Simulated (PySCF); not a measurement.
**Telling isomers of C$_{7}$H$_{12}$N$_{2}$Si apart by NMR**

PySCF calculation with GFN2-xTB structure and GIAO PBE0/pcSseg-1 shieldings; equivalent nuclei averaged, non-relativistic Hamiltonian, gas phase, one computed conformer.

Chemical shifts δ = σref − σ; ¹H, ¹³C against TMS, all at this level. Where no couplings were computed, multiplicities follow the n + 1 count of equivalent neighbours, and m marks all less simple cases (inequivalent or close neighbours, rings, F or P nearby). Shifts are as computed. Against solution values, carbons near 30 ppm lie about +3 ppm off and those near 130 ppm about +5 ppm. Of 1309 compounds with measured shifts, 239 miss one by over three times the rms of a fit or turn the order of signals round; such compounds aren't used in these exercises. OH and NH positions are gas-phase values without hydrogen bonding to other molecules.

(1) Tabulate the signals of `CN[Si@@H](C)c1ccccn1`, `Cc1ccccc1NN[SiH3]`, `C=Cc1cnn([SiH](C)C)c1` and their relative energies.

(2) What is the quickest way to tell Cc1ccccc1NN[SiH3] from C=Cc1cnn([SiH](C)C)c1?

(3) What is the quickest way to tell CN[Si@@H](C)c1ccccn1 from C=Cc1cnn([SiH](C)C)c1?

(4) What is the quickest way to tell CN[Si@@H](C)c1ccccn1 from Cc1ccccc1NN[SiH3]?

Answers

(1) 
```json
{"SMILES": "CN[Si@@H](C)c1ccccn1", "carbon types": "1×C 4×CH 2×CH3", "δC": "170.2, 155.0, 139.6, 135.3, 128.1, 30.6, 0.7", "δH": "8.99 (d, 1H), 7.85 (m, 1H), 7.61 (d, 1H), 7.36 (m, 1H), 5.44 (q, 1H), 2.95 (s, 3H), 1.63 (br s, 1H), 0.23 (d, 3H)", "E rel. (kcal/mol)": "0.0"}
{"SMILES": "Cc1ccccc1NN[SiH3]", "carbon types": "2×C 4×CH 1×CH3", "δC": "152.1, 136.0, 133.1, 124.0, 123.6, 114.6, 19.5", "δH": "7.48 (m, 1H), 7.38 (d, 1H), 6.99 (m, 1H), 6.91 (d, 1H), 4.62 (s, 3H), 4.43 (br s, 1H), 2.80 (br s, 1H), 2.21 (s, 3H)", "E rel. (kcal/mol)": "29.6"}
{"SMILES": "C=Cc1cnn([SiH](C)C)c1", "carbon types": "1×C 3×CH 1×CH2 2×CH3", "δC": "149.1, 135.4, 135.0, 127.7, 116.0, -0.7", "δH": "7.98 (m, 1H), 7.74 (m, 1H), 6.78 (m, 1H), 5.87 (m, 1H), 5.35 (m, 1H), 5.32 (sept, 1H), 0.49 (d, 6H)", "E rel. (kcal/mol)": "11.3"}
```

Energies are electronic energies at PBE0/pcSseg-1 on these geometries, without zero-point or thermal terms, each for the one conformer computed, which needn't be the lowest.

(2) Count the carbon signals: 7 against 6. The first has an aromatic carbon bearing nitrogen (C) at 152.1 ppm, the second a terminal =CH2 carbon at 116.0 ppm. Their most deshielded carbons lie at 152.1 and 149.1 ppm. In the proton spectra the most deshielded non-exchanging signals are 7.48 (m, 1H) and 7.98 (m, 1H).

(3) Count the carbon signals: 7 against 6. The first has a substituted aromatic carbon next to a ring nitrogen (C) at 170.2 ppm, the second a terminal =CH2 carbon at 116.0 ppm. Their most deshielded carbons lie at 170.2 and 149.1 ppm. In the proton spectra the most deshielded non-exchanging signals are 8.99 (d, 1H) and 7.98 (m, 1H).

(4) Both give the same number of carbon signals, but DEPT or the intensities differ. The first has an aromatic CH next to a ring nitrogen at 155.0 ppm, the second a substituted aromatic carbon (C) at 124.0 ppm. Their most deshielded carbons lie at 170.2 and 152.1 ppm. In the proton spectra the most deshielded non-exchanging signals are 8.99 (d, 1H) and 7.48 (m, 1H).

Cost: 3 timed runs behind this (PBE0/pcSseg-1 NMR shielding; inputs of 22 atoms) took 49 to 61 s of wall time each, on one thread of Arm Neoverse V1. The hosts were shared, so the times are rough.
